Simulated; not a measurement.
All-electron atom: No II in [Rn] 5f13.5 6d0.5 7s1 (fractional occupations, a model configuration). Calculated with a radial shooting solver on a logarithmic mesh with Libxc functionals: Dirac Kohn-Sham, PBE, spin-unpolarised, spherical densities, point nucleus; open shells are shared between the two j in proportion to 2j + 1.

Unscreened Slater integrals over Kohn-Sham orbitals (hartree). Large and small components are both included.

F0(6d5/2,6d5/2): 0.30477
F2(6d5/2,6d5/2): 0.15316
F4(6d5/2,6d5/2): 0.098751
F0(6d5/2,6d3/2): 0.31647
F2(6d5/2,6d3/2): 0.15869
G2(6d5/2,6d3/2): 0.15816
G4(6d5/2,6d3/2): 0.10211
F0(6d5/2,7s1/2): 0.28342
G2(6d5/2,7s1/2): 0.12611
F0(6d5/2,5f7/2): 0.39682
F2(6d5/2,5f7/2): 0.10179
F4(6d5/2,5f7/2): 0.049315
G1(6d5/2,5f7/2): 0.051830
G3(6d5/2,5f7/2): 0.037997
G5(6d5/2,5f7/2): 0.028328
F0(6d3/2,6d3/2): 0.32971
F2(6d3/2,6d3/2): 0.16619
F0(6d3/2,7s1/2): 0.29174
G2(6d3/2,7s1/2): 0.12076
F0(6d3/2,5f7/2): 0.42569
F2(6d3/2,5f7/2): 0.11858
G3(6d3/2,5f7/2): 0.047557
G5(6d3/2,5f7/2): 0.035291
F0(7s1/2,7s1/2): 0.27029
F0(7s1/2,5f7/2): 0.34331
G3(7s1/2,5f7/2): 0.018098
F0(5f7/2,5f7/2): 0.86704
F2(5f7/2,5f7/2): 0.42469
F4(5f7/2,5f7/2): 0.27616
F6(5f7/2,5f7/2): 0.20248

Time and hardware: the run behind this needed 0.34 s of wall time on one thread (processor not recorded).
